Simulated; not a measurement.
Two isomers of C2H6F2Si2: A = `F[SiH](F)/C=C\[SiH3]`, B = `FC1(F)C[SiH]1[SiH3]`.

Gas-phase electronic energies from the program, PBE0-D4/def2-TZVP geometries. CCSD(T)/CBS adds triple-zeta CCSD(T) − MP2 to the extrapolated MP2 energy (def2 sets, frozen cores). DFT in def2-TZVPP. Each species was taken in one conformer, which may not be the lowest.

**Question.** Which isomer does CCSD(T)/CBS put lower? Give the gap. (Estimate.)

**Answer.** The calculation gave: A, by 113.2 kcal/mol.

**Question.** Give E(B) − E(A) in kcal/mol with PBE-D4, HF/def2-TZVPP, B2PLYP, ωB97M-V, CCSD/def2-TZVPP, r2SCAN-D4, PBE0-D4. (Estimate.)

**Answer.** Computed: PBE-D4 95.7, HF/def2-TZVPP 121.3, B2PLYP 112.0, ωB97M-V 108.2, CCSD/def2-TZVPP 113.1, r2SCAN-D4 104.0, PBE0-D4 99.8. None reverses the order clearly.

Largest T1 diagnostic: 0.014.

The D4 term adds +1.0 kcal/mol with B3LYP and +0.5 kcal/mol with PBE0; it sums over pairs of atoms, weighted by their polarisabilities, and B3LYP, whose exchange is more repulsive, gets the larger term. In def2-TZVPP, CCSD(T) changes the Hartree–Fock value by −9.8 kcal/mol (the triples alone add −1.5 kcal/mol) and MP2 changes it by −5.9 kcal/mol.

B3LYP here is the variant with VWN-RPA as its local correlation; programs differ in this.

Wall times of runs on species here (12 atoms): PBE-D4/def2-TZVPP single point (2 runs), 2 to 2.1 s each; PBE0-D4/def2-TZVP relaxation (2 runs), 17 to 27 s each. They ran on one NVIDIA H100 GPU, with 2 threads of AMD EPYC 7R13. The hosts and some GPUs were shared, so the times are rough. The program was a development build.
